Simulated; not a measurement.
All-electron atom: Fm94+ in [He] 2s2 2p2.

All-electron calculation, non-relativistic Kohn-Sham, LDA (Slater exchange, Perdew-Wang correlation), spin-unpolarised, spherical densities, point nucleus; relativity is left out, which matters for an element this heavy. Program: a radial shooting solver on a logarithmic mesh with Libxc functionals.

Energy parts (eV):
part                      energy
total                 -399042.27
kinetic                399022.58
electron-nucleus      -807105.54
Hartree                 11684.73
exchange-correlation    -2644.04

Orbitals (lengths in bohr, moments of r in powers of bohr; <r^-3> diverges for s and p1/2; r(max) is where P^2 peaks):
| orbital | occ. | eigenvalue (eV) | <r> | <r^-3> | r(max) |
|---|---|---|---|---|---|
| 1s | 2 | -131298.6 | 0.01509 | - | 0.01004 |
| 2s | 2 | -31561.94 | 0.06131 | - | 0.05327 |
| 2p | 2 | -31255.59 | 0.05142 | 38930 | 0.04100 |
| 3s | 0 | -13776.76 | 0.1395 | - | 0.1347 |
| 3p | 0 | -13673.23 | 0.1300 | 11240 | 0.1244 |

The highest occupied level is 2p at -31256 eV. Virial ratio -V/T = 2.00005. The density falls to 0.001 e/bohr^3 at r = 0.24 bohr. For comparison, the ionisation energy in NIST's Atomic Spectra Database is 38400 eV (theoretical). In exact Kohn-Sham theory the highest level is minus the ionisation energy, but local and semilocal functionals leave it too shallow, through self-interaction and a potential that decays too fast; potentials with the right tail come closer. Summed over all electrons, <r^2> = 0.01574 bohr^2, which gives a Langevin (diamagnetic) susceptibility term of -0.0125 x 10^-6 cm^3/mol. The electron density at the nucleus is 7.063e+05 e/bohr^3.

Beside tabulated values, note that spin-unpolarised runs miss the spin-polarisation part of the exchange energy of open shells.

The run behind this needed 0.03 s of wall time on one thread (processor not recorded).
